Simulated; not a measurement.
Reactions of `C[S][GaH2]`.

Program: an electronic-structure code. Geometries: PBE0-D4/def2-TZVP. ΔE: electronic, gas phase. CCSD(T)/CBS is the MP2 limit (def2-TZVPP, def2-QZVPP) plus CCSD(T) − MP2 in def2-TZVPP, frozen cores. This one scheme is used for every species. Functionals use def2-TZVPP. B3LYP here is the variant with VWN-RPA as its local correlation; programs differ in this. For Ga, Mg, Se outer-core shells are correlated without core-valence functions, which leaves a few kJ/mol of doubt a bond. Scalar relativity is left out up to krypton. Each species was taken in one conformer, which may not be the lowest. Close contacts that the SMILES don't draw, and that count in the energies: O···Ga 2.22 Å in `C[C](C)([GaH2])CO`.

| reaction | PBE0-D4 (kJ/mol) | B3LYP-D4 (kJ/mol) | r2SCAN-D4 (kJ/mol) | B2PLYP (kJ/mol) |
| --- | --- | --- | --- | --- |
| `C[S][GaH2]` + `C[CH](C)[Zn][F]` → `C[CH](C)[GaH2]` + `C[S][Zn][F]` | 27 | 28 | 32 | 29 |
| `C[S][GaH2]` + `BC(C)(C)C` → `[BH2][GaH2]` + `CSC(C)(C)C` | 139 | 139 | 142 | 144 |
| `C[S][GaH2]` + `CB(Cl)CF` → `FC[B](Cl)[GaH2]` + `CSC` | 166 | 166 | 173 | 169 |
| `C[S][GaH2]` + `FC([SiH3])B[SiH3]` → `F[CH]([GaH2])B[SiH3]` + `CS[SiH3]` | 3 | 14 | 1 | 13 |
| `C[S][GaH2]` + HCl → `[Cl][GaH2]` + CH₃SH | -29 | -31 | -30 | -34 |
| `C[S][GaH2]` + `CC1=CC1` → `CC1=CC1C` + `[SH][GaH2]` | -25 | -23 | -25 | -25 |
| `C[S][GaH2]` + `C[SeH]` → `C[Se][GaH2]` + CH₃SH | -15 | -15 | -14 | -15 |
| `C[S][GaH2]` + H₂ → `[GaH3]` + CH₃SH | 84 | 83 | 90 | 80 |
| `C[S][GaH2]` + `[OH][Mg][OH]` → `C[O][Mg][OH]` + `[SH][GaH2]` | 39 | 36 | 39 | 36 |
| `C[S][GaH2]` + `CC(C)(C)CO` → `C[C](C)([GaH2])CO` + `CSC` | 110 | 109 | 111 | 111 |

Problem. Give the CCSD(T)/CBS values in the same order. (An estimate is asked.)

Solution. The calculation gave: 19, 137, 167, 4, -28, -25, -16, 88, 43, 108 kJ/mol.

Largest T1 diagnostic: 0.015, for `C[S][Zn][F]`.

Wall times of runs on species here (2 to 18 atoms): PBE0-D4/def2-TZVPP single point (27 runs), 0.05 to 6.5 s each on 2 to 8 threads, plus one NVIDIA H100 GPU for 3 of the runs; PBE0-D4/def2-TZVP vibrational analysis (21 runs), 0.15 s to 5.1 min each on 2 to 8 threads. They ran on various AMD EPYC, Arm Neoverse and Intel Xeon processors (where recorded). Some hosts and some GPUs were shared, and the program was a development build.
